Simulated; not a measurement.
Total energies of CH$_{3}$NOSn (`O=C=[N][SnH3]`).

```xyz
7

O    -1.479   -1.687    2.056
C    -0.912   -1.286    1.116
N    -0.335   -0.940    0.122
Sn    0.532    0.702   -0.679
H     2.002    0.143   -1.318
H    -0.544    1.242   -1.878
H     0.737    1.826    0.581
```

Total charge 0; spin multiplicity 1. Correlated methods include outer-core shells of Sn, which these sets cover unevenly. Sn: def2 effective core potential. Geometry: relaxed with PBE0-D4/def2-TZVP. Basis def2-TZVPP.

RPA on PBE orbitals: Hartree–Fock energy of these orbitals -382.29778 Eh, correlation -1.35700 Eh (frozen core).

```json
{"functional": "LDA (SPW92)", "kind": "LDA", "energy without D4 (Eh)": "-382.57796", "D4 term (kJ/mol)": "–"}
{"functional": "PBE", "kind": "GGA", "energy without D4 (Eh)": "-384.06453", "D4 term (kJ/mol)": "-12.9"}
{"functional": "revPBE", "kind": "GGA", "energy without D4 (Eh)": "-384.25726", "D4 term (kJ/mol)": "-37.2"}
{"functional": "BLYP", "kind": "GGA", "energy without D4 (Eh)": "-384.17060", "D4 term (kJ/mol)": "-28.2"}
{"functional": "r2SCAN", "kind": "meta-GGA", "energy without D4 (Eh)": "-384.25132", "D4 term (kJ/mol)": "-3.1"}
{"functional": "B97M-V", "kind": "meta-GGA with VV10", "energy without D4 (Eh)": "-384.23561", "D4 term (kJ/mol)": "–"}
{"functional": "PBE0", "kind": "global hybrid, 25 % exact exchange", "energy without D4 (Eh)": "-384.07136", "D4 term (kJ/mol)": "-10.9"}
{"functional": "B3LYP", "kind": "global hybrid, 20 %", "energy without D4 (Eh)": "-384.33399", "D4 term (kJ/mol)": "-21.0"}
{"functional": "r2SCANh", "kind": "meta-GGA hybrid, 10 %", "energy without D4 (Eh)": "-384.22748", "D4 term (kJ/mol)": "-3.3"}
{"functional": "r2SCAN0", "kind": "meta-GGA hybrid, 25 %", "energy without D4 (Eh)": "-384.19304", "D4 term (kJ/mol)": "-3.7"}
{"functional": "HSE06 (plane-wave form)", "kind": "screened hybrid", "energy without D4 (Eh)": "-384.06147", "D4 term (kJ/mol)": "-10.2"}
{"functional": "BHLYP", "kind": "global hybrid, 50 %", "energy without D4 (Eh)": "-384.09181", "D4 term (kJ/mol)": "-16.9"}
{"functional": "CAM-B3LYP", "kind": "range-separated hybrid", "energy without D4 (Eh)": "-384.17376", "D4 term (kJ/mol)": "-11.2"}
{"functional": "LC-ωPBE", "kind": "long-range corrected hybrid", "energy without D4 (Eh)": "-384.18140", "D4 term (kJ/mol)": "–"}
{"functional": "ωB97X-V", "kind": "range-separated hybrid GGA with VV10", "energy without D4 (Eh)": "-384.18339", "D4 term (kJ/mol)": "–"}
{"functional": "ωB97M-V", "kind": "range-separated hybrid meta-GGA with VV10", "energy without D4 (Eh)": "-384.15384", "D4 term (kJ/mol)": "–"}
{"functional": "B2PLYP", "kind": "double hybrid", "energy without D4 (Eh)": "-383.92833", "D4 term (kJ/mol)": "–"}
{"functional": "PBE-QIDH", "kind": "double hybrid", "energy without D4 (Eh)": "-383.84838", "D4 term (kJ/mol)": "–"}
```

B3LYP takes the VWN-RPA correlation (the form of Gaussian; ORCA's B3LYP/G). HSE06 is the plane-wave form, built on full-range PBE exchange. The double hybrids freeze the cores in their second-order part.

LC-ωPBE has ω = 0.4 bohr⁻¹.

Wall times of runs on this molecule (7 atoms): LC-wPBE/def2-TZVPP single point, 1.3 s; PBE0-D4/def2-TZVPP single point, 1.3 s; wB97X-V/def2-TZVPP single point, 3.9 s; wB97M-V/def2-TZVPP single point, 6 s; PBE0-D4/def2-TZVP relaxation, 15 s; PBE0-D4/def2-TZVP vibrational analysis, 49 s. They ran on 4 threads of Arm Neoverse V2. The hosts were shared, so the times are rough. The program was a development build.
